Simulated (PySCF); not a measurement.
Molecule: SMILES O(C)[C@@H]1OC1(F)F, C$_{3}$H$_{4}$F$_{2}$O$_{2}$.

Bonds (- single, = double, # triple, : aromatic): C1-O2, O2-C3, C3-O4, O4-C5, C5-F6, C5-F7, C5-C3. C1 carries H8, H9, H10; C3 carries H11. Stereochemistry as in CO[C@@H]1OC1(F)F.

Frames of a GFN2-xTB Langevin trajectory at 300 K; GIAO PBE0/pcSseg-1 shieldings in PySCF 2.14, gas phase, non-relativistic; equivalent atoms averaged within each frame.

References, each an isolated molecule treated in the same way: 13C (σref 186.93) and 1H (σref 31.72) against TMS; 17O (σref 336.08) against H2O; 19F (σref 170.95) against CFCl3. The references are static minima.

Problem. How do the shifts (ppm) fluctuate along the trajectory?

Solution. 
| time (fs) | C5 | C3 | C1 | O4 | O2 | F7 | F6 | H11 | H8/H9/H10 |
| --- | --- | --- | --- | --- | --- | --- | --- | --- | --- |
| optimised geometry | 116.7 | 85.0 | 58.0 | 140.7 | 55.6 | -125.1 | -141.4 | 4.47 | 3.74 |
| 250 | 116.0 | 92.0 | 66.1 | 142.9 | 63.6 | -103.8 | -146.7 | 5.36 | 4.23 |
| 425 | 119.3 | 94.0 | 55.4 | 153.9 | 57.7 | -100.5 | -154.0 | 5.60 | 3.34 |
| 625 | 122.0 | 81.3 | 63.9 | 136.4 | 75.2 | -105.7 | -135.1 | 4.85 | 4.49 |
| 800 | 116.5 | 87.4 | 60.6 | 145.3 | 60.8 | -129.2 | -142.0 | 4.01 | 3.41 |
| 1000 | 115.4 | 82.9 | 59.9 | 147.5 | 51.1 | -143.9 | -141.6 | 5.02 | 3.42 |
| mean of frames | 117.8 | 87.5 | 61.2 | 145.2 | 61.7 | -116.6 | -143.9 | 4.97 | 3.78 |
| standard deviation | 2.8 | 5.5 | 4.1 | 6.4 | 8.9 | 19.0 | 7.0 | 0.61 | 0.54 |

5 frames give an uncertainty of the mean of about the standard deviation over 2.2 at best, since frames this close in time may not be independent; classical motion lacks zero-point vibration, and the reference would need the same averaging.

Timing: 6 timed runs behind this (PBE0/pcSseg-1 NMR shielding; inputs of 11 atoms) took 17 to 20 s of wall time each (median 18 s), on one thread of Arm Neoverse N1 or Arm Neoverse V1. The hosts were shared with other jobs.
